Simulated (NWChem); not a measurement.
System meant: C3H12AsIn; SMILES of its parts [AsH3].[CH3][In]([CH3])[CH3]

Input file for NWChem:

```
start job
memory heap 200 mb stack 900 mb global 1100 mb
geometry units angstroms noautoz
  In    -0.028224     0.892100    -0.065531
  C      1.942551     1.047943     0.864319
  H      1.979321     0.521243     1.829986
  H      2.172443     2.108846     1.054935
  H      2.733584     0.648411     0.211719
  C     -1.812083     0.944934     1.194477
  H     -2.684352     0.509017     0.684370
  H     -2.056370     1.992132     1.436000
  H     -1.654232     0.413022     2.144933
  C     -0.226014     1.200655    -2.219094
  H     -0.276740     2.281369    -2.429136
  H     -1.145619     0.741928    -2.612880
  H      0.636561     0.795117    -2.769250
  As     0.039350    -2.134900    -0.261403
  H      0.161744    -3.006145     0.974666
  H      1.121499    -2.855408    -1.043532
  H     -1.110327    -2.918245    -0.866752
end
basis spherical
  * library def2-svp
end
dft
  xc xpbe96 cpbe96
  iterations 150
  mulliken
end
task dft energy
```

End of the output:

```
             Grid Information
             ----------------
          Grid used for XC integration:  medium
          Radial quadrature: Mura-Knowles
          Angular quadrature: Lebedev.
          Tag              B.-S. Rad. Rad. Pts. Rad. Cut. Ang. Pts.
          ---              ---------- --------- --------- ---------
          In                  1.55      123          11.0       590
          C                   0.70       49          13.0       434
          H                   0.35       45          14.0       434
          As                  1.15      112          12.0       590
          Grid pruning is: on
          Number of quadrature shells:   922
          Spatial weights used:  Erf1

          Convergence Information
          -----------------------
          Convergence aids based upon iterative change in
          total energy or number of iterations.
          Levelshifting, if invoked, occurs when the
          HOMO/LUMO gap drops below (HL_TOL):  1.00D-02
          DIIS, if invoked, will attempt to extrapolate
          using up to (NFOCK): 10 stored Fock matrices.

                    Damping( 0%)  Levelshifting(0.5)       DIIS
                  --------------- ------------------- ---------------
          dE  on:    start            ASAP                start
          dE off:    2 iters        150 iters           150 iters

      Screening Tolerance Information
      -------------------------------
          Density screening/tol_rho:  1.00D-10
          AO Gaussian exp screening on grid/accAOfunc:  14
          CD Gaussian exp screening on grid/accCDfunc:  20
          XC Gaussian exp screening on grid/accXCfunc:  20
          Schwarz screening/accCoul:  1.00D-08

      Superposition of Atomic Density Guess
      -------------------------------------

      charge =      49.0 In (Indium)

      symmetry species            s     p     d     f
      number of basis functions =10     7     6
      number of cont. functions = 4     4     2
      number of closed shells   = 5     3     2
      number of open shells     = 0     1     0
      open shell occupation     = 0     1     0
 ------------------------------------------------------------------------
 atomscf:atomd: error in atom scf                   0
 ------------------------------------------------------------------------
 ------------------------------------------------------------------------
  current input line :
    30: task dft energy
 ------------------------------------------------------------------------
 ------------------------------------------------------------------------
 This error has not yet been assigned to a category
 ------------------------------------------------------------------------
 For more information see the NWChem manual at https://nwchemgit.github.io

0:atomscf:atomd: error in atom scf:Received an Error in Communication
```

Q: Find the fault in this run and fix the input.

A: The program stopped with an error. Cause: the def2 basis of a heavy element holds valence functions alone and wants its effective core potential (without it all electrons must fit into that basis). This input runs:
```
start job
memory heap 200 mb stack 900 mb global 1100 mb
geometry units angstroms noautoz
  In    -0.028224     0.892100    -0.065531
  C      1.942551     1.047943     0.864319
  H      1.979321     0.521243     1.829986
  H      2.172443     2.108846     1.054935
  H      2.733584     0.648411     0.211719
  C     -1.812083     0.944934     1.194477
  H     -2.684352     0.509017     0.684370
  H     -2.056370     1.992132     1.436000
  H     -1.654232     0.413022     2.144933
  C     -0.226014     1.200655    -2.219094
  H     -0.276740     2.281369    -2.429136
  H     -1.145619     0.741928    -2.612880
  H      0.636561     0.795117    -2.769250
  As     0.039350    -2.134900    -0.261403
  H      0.161744    -3.006145     0.974666
  H      1.121499    -2.855408    -1.043532
  H     -1.110327    -2.918245    -0.866752
end
basis spherical
  In library def2-svp
  C library def2-svp
  H library def2-svp
  As library def2-svp
end
ecp
  In library def2-ecp
end
dft
  xc xpbe96 cpbe96
  iterations 150
  mulliken
end
task dft energy
```
It converges to -2546.61665 Ha (PBE/def2-SVP with def2 effective core potentials on In).
